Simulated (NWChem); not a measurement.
System: CH7GaS; SMILES of its parts S.[CH3][GaH2]

Here is an NWChem input.

```
start job
memory heap 200 mb stack 900 mb global 1100 mb
geometry units angstroms noautosym nocenter noautoz
  Ga    -0.462330    -0.721319    -0.000150
  H     -1.280467    -0.655284     1.358569
  H     -1.264028    -0.640560    -1.367847
  C      1.395848    -1.447067     0.007180
  H      1.960405    -1.141694    -0.880392
  H      1.345788    -2.543266     0.002765
  H      1.950710    -1.148507     0.903146
  S      0.080925     1.941249     0.017137
  H      1.001587     1.957951     1.003985
  H      1.014015     1.967890    -0.957768
end
basis spherical
  * library 6-31g*
end
dft
  xc b3lyp
  iterations 150
end
property
  shielding 7 1 2 4 5 6 8 9
end
task dft property
```

Structure relaxed at the B3LYP/6-31G* (spherical d) level.

GIAO values for the isolated, static molecule; σ is the absolute isotropic shielding, δ = σ(reference) − σ with the isolated reference molecule computed at the same levels (13C: tetramethylsilane, 1H: tetramethylsilane).

Atoms are numbered as in the input.

Task: What results follow from this input? (B3LYP/6-31G* (spherical d), GIAO.) Quantities: σ Ga1 (ppm); δ H2 (ppm); δ C4 (ppm); δ H5 (rotor mean) (ppm); σ S8 (ppm); δ H9 (ppm).

Result: 
```
Item                      Value
-----------------------  ------
σ Ga1 (ppm)              1584.1
δ H2 (ppm)                 5.63
δ C4 (ppm)                  1.3
δ H5 (rotor mean) (ppm)   -0.20
σ S8 (ppm)                655.5
δ H9 (ppm)                 1.46
```
